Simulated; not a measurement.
Pt0.5-, 78.5 electrons, occupied as [Xe] 4f14 6s(up 0.5, down 0.5) 5d(up 5, down 4.5) (fractional occupations, a model configuration).

Calculated with a radial shooting solver on a logarithmic mesh with Libxc functionals: scalar-relativistic Kohn-Sham, r2SCAN, spin-polarised, spherical densities, finite nucleus; meta-GGA in the generalised Kohn-Sham scheme; Fermi nuclear charge, rms radius 5.427 fm.

Energy parts (Ry):
total: -36823.6538
kinetic: 41050.4654
electron-nucleus: -91520.3175
Hartree: 14356.0026
exchange-correlation: -709.8043

Orbitals (lengths in bohr, moments of r in powers of bohr; <r^-3> diverges for s and p1/2; r(max) is where P^2 peaks):
orbital,occ.,eigenvalue (Ry),<r>,r(max),<r^-3>,<1/r>
1s up,1,-5769.048,0.01715,0.01062,-,93.91
1s down,1,-5769.048,0.01715,0.01062,-,93.91
2s up,1,-1015.246,0.07235,0.06120,-,22.03
2s down,1,-1015.242,0.07235,0.06120,-,22.03
2p up,3,-879.7564,0.06523,0.05059,24240,19.67
2p down,3,-879.7537,0.06523,0.05059,24240,19.67
3s up,1,-238.9955,0.1869,0.1724,-,8.177
3s down,1,-238.9951,0.1869,0.1724,-,8.177
3p up,3,-199.3594,0.1880,0.1716,5533,7.473
3p down,3,-199.3587,0.1880,0.1716,5533,7.473
3d up,5,-156.2580,0.1705,0.1400,689.8,7.030
3d down,5,-156.2559,0.1705,0.1400,689.8,7.030
4s up,1,-51.54103,0.4150,0.3899,-,3.488
4s down,1,-51.53816,0.4151,0.3899,-,3.488
4p up,3,-38.48577,0.4416,0.4098,1317,3.158
4p down,3,-38.48329,0.4416,0.4099,1317,3.157
4d up,5,-22.53806,0.4681,0.4182,143.3,2.825
4d down,5,-22.53508,0.4681,0.4182,143.3,2.825
4f up,7,-4.85347,0.5163,0.3861,27.09,2.389
4f down,7,-4.84900,0.5160,0.3861,27.10,2.389
5s up,1,-7.28992,0.9570,0.8704,-,1.409
5s down,1,-7.26975,0.9563,0.8700,-,1.410
5p up,3,-3.89076,1.109,0.9786,211.9,1.193
5p down,3,-3.86524,1.108,0.9779,212.6,1.194
5d up,5,-0.14969,1.748,1.265,11.08,0.7744
5d down,4.5,-0.12247,1.765,1.264,11.00,0.7704
6s up,0.5,-0.15844,3.118,2.443,-,0.4130
6s down,0.5,-0.14611,3.170,2.468,-,0.4062

The highest occupied level is 5d down at -1.666 eV. Spin moment in Bohr magnetons: 0.5. The electron density at the nucleus is 2.116e+06 e/bohr^3 (large components only).

The calculation behind this took 0.31 s (wall time) on one thread (processor not recorded).
